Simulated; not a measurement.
Compare A (`FC1(F)CC1(F)F`) with its isomer B (`C=C(F)C(F)(F)F`).

Isolated molecules relaxed with PBE0-D4/def2-TZVP; ΔE leaves out vibrations. CCSD(T)/CBS adds triple-zeta CCSD(T) − MP2 to the extrapolated MP2 energy (def2 sets, frozen cores). Functionals use def2-TZVPP. B3LYP here is the variant with VWN-RPA as its local correlation; programs differ in this.

A:

Z-matrix (Å, degrees):
```
C
F 1 1.333
C 1 1.502 2 119.1
F 1 1.333 2 110.8 3 143.8
C 1 1.481 2 119.6 3 -70.6
H 3 1.083 1 117.0 2 -2.8
H 3 1.083 1 117.0 2 143.7
F 5 1.333 1 119.6 2 -142.6
F 5 1.333 1 119.6 2 -0.0
```

B:

Z-matrix (Å, degrees):
```
C
F 1 1.335
C 1 1.505 2 110.9
F 1 1.332 2 108.1 3 -122.2
F 1 1.335 2 107.4 3 121.4
F 3 1.331 1 111.1 2 59.8
C 3 1.315 1 125.9 2 -120.2
H 7 1.082 3 120.5 1 180.0
H 7 1.079 3 119.9 1 -0.0
```

Q: Which isomer does CCSD(T)/CBS put lower? Give the gap. (An estimate is asked.)

A: The calculation gave: B, by 109.4 kJ/mol.

Q: Give E(B) − E(A) in kJ/mol with MP2/def2-TZVPP, HF/def2-TZVPP, PBE-D4, PBE0-D4, CCSD(T)/def2-SVP, CCSD(T)/def2-TZVPP, B3LYP-D4. (Estimate.)

A: The calculation gave: MP2/def2-TZVPP -105.0, HF/def2-TZVPP -118.0, PBE-D4 -92.4, PBE0-D4 -89.4, CCSD(T)/def2-SVP -106.8, CCSD(T)/def2-TZVPP -109.5, B3LYP-D4 -108.4. None reverses the order clearly.

Q: Does the order hold for the free energy at 298.15 K (harmonic terms from PBE0-D4)? (Estimate.)

A: the program gave: Yes: G(B) − G(A) = -113.6 kJ/mol.

Largest T1 diagnostic: 0.012.

From r2SCAN to r2SCAN0 (25 % exact exchange), in def2-TZVPP and without D4, E(B) − E(A) moves by +4.8 kJ/mol. Leaving LDA and LC-ωPBE aside and taking each functional with its dispersion term where it has one, the values, not all of them listed here, spread over 23.4 kJ/mol, from BLYP-D4 to PBE0-D4. LDA lies +9.7 kJ/mol from PBE without D4.

Wall times of runs on species here (9 atoms): BLYP-D4/def2-TZVPP single point (2 runs), 1.7 to 1.9 s each; LC-wPBE/def2-TZVPP single point, 2.4 s; PBE0-D4/def2-TZVPP single point (2 runs), 2.5 to 2.8 s each; CCSD(T)/def2-SVP single point (2 runs), 8 to 11 s each; PBE0-D4/def2-TZVP relaxation (2 runs), 22 s each; CCSD(T)/def2-TZVPP single point (2 runs), 3.3 to 5.4 min each. They ran on 4 threads of Arm Neoverse V1 (where recorded). Some hosts were shared, and the program was a development build.
